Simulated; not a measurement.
Problem. Isoelectronic series with 5 electrons, each ion in its NIST ground configuration. Calculated with a radial shooting solver on a logarithmic mesh with Libxc functionals: Dirac Kohn-Sham, LDA (Slater exchange, Perdew-Wang correlation), spin-unpolarised, spherical densities, finite nucleus; open shells fill j = l - 1/2 first; Fermi nuclear charge, rms radius of each element as measured or else 0.836 A^(1/3) + 0.57 fm. Total energies (hartree) and orbital eigenvalues (hartree):

| ion | configuration | E (hartree) | 2p1/2 | 2s1/2 | 1s1/2 |
|---|---|---|---|---|---|
| B | [He] 2s2 2p1 | -24.35070 | -0.13657 | -0.34480 | -6.56579 |
| Ne5+ | [He] 2s2 2p1 | -115.40913 | -5.16712 | -5.88495 | -36.36332 |
| P10+ | [He] 2s2 2p1 | -275.76208 | -16.52420 | -17.74952 | -91.37741 |
| Ca15+ | [He] 2s2 2p1 | -506.10232 | -34.23503 | -35.97533 | -171.7894 |
| Mn20+ | [He] 2s2 2p1 | -807.45923 | -58.39284 | -60.66040 | -277.9316 |
| Zn25+ | [He] 2s2 2p1 | -1181.20357 | -89.12931 | -91.94074 | -410.2551 |
| Br30+ | [He] 2s2 2p1 | -1629.07725 | -126.6155 | -129.9919 | -569.3367 |
| Zr35+ | [He] 2s2 2p1 | -2153.23599 | -171.0657 | -175.0330 | -755.8921 |
| Rh40+ | [He] 2s2 2p1 | -2756.29382 | -222.7428 | -227.3319 | -970.7897 |
| Sn45+ | [He] 2s2 2p1 | -3441.40266 | -281.9650 | -287.2131 | -1215.077 |
| Cs50+ | [He] 2s2 2p1 | -4212.3261 | -349.1155 | -355.0661 | -1490.005 |
| Nd55+ | [He] 2s2 2p1 | -5073.5625 | -424.6544 | -431.3581 | -1797.065 |
| Tb60+ | [He] 2s2 2p1 | -6030.4591 | -509.1341 | -516.6479 | -2138.027 |
| Yb65+ | [He] 2s2 2p1 | -7089.3750 | -603.2203 | -611.6048 | -2514.987 |
| Re70+ | [He] 2s2 2p1 | -8258.1571 | -707.7201 | -717.0492 | -2930.541 |
| Hg75+ | [He] 2s2 2p1 | -9546.0349 | -823.6197 | -833.9622 | -3387.709 |
| At80+ | [He] 2s2 2p1 | -10964.4394 | -952.1378 | -963.5574 | -3890.229 |
| Th85+ | [He] 2s2 2p1 | -12526.7659 | -1094.797 | -1107.288 | -4442.396 |
| Am90+ | [He] 2s2 2p1 | -14251.0517 | -1253.542 | -1267.068 | -5050.083 |
| Db100+ | [He] 2s2 2p1 | -18280.3717 | -1630.222 | -1645.015 | -6462.288 |
| Ds105+ | [He] 2s2 2p1 | -20648.4415 | -1856.078 | -1870.064 | -7286.442 |

Estimate the row of Fm95+ ([He] 2s2 2p1).

Solution. E (hartree) -16160.0533; 2p1/2 -1430.903; 2s1/2 -1445.333; 1s1/2 -5720.622.

Timing: 22 timed runs behind this took 0.05 to 5.3 s of wall time each (median 0.06 s), on one thread of Arm Neoverse N1. The hosts were shared with other jobs, which can slow a run.
